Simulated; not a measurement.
Cu(AsH3)(OMe) (CH6AsCuO), 10 atoms. Hardware: 4 threads of Arm Neoverse N1 on a shared host.

Correlated methods freeze 20 core orbitals; core or outer-core shells of As are correlated, in sets that lack core-valence functions.

How many basis functions does each of these runs have, and roughly what does it cost? PBE0-D4/def2-TZVP, charge 1 doublet at the geometry of the charge 0 singlet, energy, from earlier orbitals; PBE-QIDH/def2-TZVP, charge 0 singlet, energy, from earlier orbitals; RPA@PBE/def2-TZVP, charge 0 singlet, energy, from earlier orbitals; CCSD(T)/def2-TZVP, charge 0 singlet, energy, from earlier orbitals; HF/def2-TZVP, charge 0 singlet, energy, from earlier orbitals; BLYP-D4/def2-TZVP, charge 0 singlet, energy, from earlier orbitals; PBE0-D4/def2-SVP, charge -1 doublet at the geometry of the charge 0 singlet, energy with a search over starts; PBE0-D4/def2-TZVP, charge 0 singlet, energy, from earlier orbitals; PBE0-D4/def2-SVP, charge 0 singlet, energy, from earlier orbitals; BHLYP-D4/def2-TZVP, charge 0 singlet, energy, from earlier orbitals; PBE-D4/def2-TZVP, charge 0 singlet, energy, from earlier orbitals; HF/STO-3G, charge 0 singlet, energy.

Other jobs shared the machine, so times can vary by a factor of up to 3. A dash marks memory too small to be measured apart from the calling script's.

```tsv
run	functions	fitting or Cholesky vectors	wall time	peak host memory (GiB)
HF/STO-3G, charge 0 singlet, energy	52	569	1.1 s	–
PBE0-D4/def2-SVP, charge 0 singlet, energy, from earlier orbitals	121	1247	3.1 s	–
BLYP-D4/def2-TZVP, charge 0 singlet, energy, from earlier orbitals	191	1421	3.5 s	–
PBE-D4/def2-TZVP, charge 0 singlet, energy, from earlier orbitals	191	1421	3.6 s	–
HF/def2-TZVP, charge 0 singlet, energy, from earlier orbitals	191	1820	3.9 s	0.63
PBE0-D4/def2-TZVP, charge 0 singlet, energy, from earlier orbitals	191	1560	6.5 s	0.62
BHLYP-D4/def2-TZVP, charge 0 singlet, energy, from earlier orbitals	191	1688	6.5 s	0.65
RPA@PBE/def2-TZVP, charge 0 singlet, energy, from earlier orbitals	191	1502	7.5 s	–
PBE-QIDH/def2-TZVP, charge 0 singlet, energy, from earlier orbitals	191	1502	9 s	–
PBE0-D4/def2-SVP, charge -1 doublet at the geometry of the charge 0 singlet, energy with a search over starts	121	1247	21 s	–
PBE0-D4/def2-TZVP, charge 1 doublet at the geometry of the charge 0 singlet, energy, from earlier orbitals	191	1560	27 s	1.2
CCSD(T)/def2-TZVP, charge 0 singlet, energy, from earlier orbitals	191	1502	2.7 min	2.3
```
